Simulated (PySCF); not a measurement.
# PW91 on Am²⁺ (americium, charge +2)

Configuration: [Rn] 5f7, high-spin 8S determinant. Computed with PySCF 2.14 in ANO-RCC-VTZP (9s8p6d4f2g1h, 120 functions), with scalar relativity by spin-free X2C-1e.

* Total energy: -30400.76 hartree
* One-electron energy: -41171.92 hartree
* Hartree (Coulomb) energy: 11290.90 hartree
* Exchange-correlation energy: -519.75 hartree
* ⟨S²⟩: 15.7533
* ⟨L²⟩: 0.000
* Sum of ⟨r⟩: 49.64 bohr
* Sum of ⟨r²⟩: 55.93 bohr²
* Langevin diamagnetic susceptibility: -44.3 ×10⁻⁶ cm³/mol
* Time after the integrals: roughly 7 core-seconds

| shell | electrons | mean orbital energy (hartree) | rms radius, mean of both spins (bohr) |
| --- | --- | --- | --- |
| 1s α | 1 | -4586.88764 | 0.0145 |
| 1s β | 1 | -4586.88749 | 0.0145 |
| 2s α | 1 | -868.43895 | 0.0589 |
| 2s β | 1 | -868.43789 | 0.0589 |
| 2p α | 3 | -720.30217 | 0.0560 |
| 2p β | 3 | -720.30116 | 0.0560 |
| 3s α | 1 | -221.96241 | 0.151 |
| 3s β | 1 | -221.93666 | 0.151 |
| 3p α | 3 | -180.93447 | 0.156 |
| 3p β | 3 | -180.90773 | 0.156 |
| 3d α | 5 | -144.17998 | 0.144 |
| 3d β | 5 | -144.15874 | 0.144 |
| 4s α | 1 | -57.94011 | 0.323 |
| 4s β | 1 | -57.92268 | 0.323 |
| 4p α | 3 | -44.45154 | 0.349 |
| 4p β | 3 | -44.43657 | 0.349 |
| 4d α | 5 | -30.63913 | 0.365 |
| 4d β | 5 | -30.62280 | 0.365 |
| 4f α | 7 | -16.64683 | 0.361 |
| 4f β | 7 | -16.62144 | 0.361 |
| 5s α | 1 | -13.39857 | 0.664 |
| 5s β | 1 | -13.31233 | 0.664 |
| 5p α | 3 | -9.14098 | 0.746 |
| 5p β | 3 | -9.02941 | 0.746 |
| 5d α | 5 | -4.60714 | 0.880 |
| 5d β | 5 | -4.46962 | 0.880 |
| 6s α | 1 | -2.39960 | 1.47 |
| 6s β | 1 | -2.26266 | 1.47 |
| 6p α | 3 | -1.38770 | 1.84 |
| 6p β | 3 | -1.28254 | 1.84 |
| 5f α | 7 | -0.63490 | 1.46 |

Spin-orbit coupling, which splits the p, d and f shells strongly at this Z, is absent.

Densities and radii are taken from the X2C orbitals without a picture-change correction, which distorts them close to the nucleus.
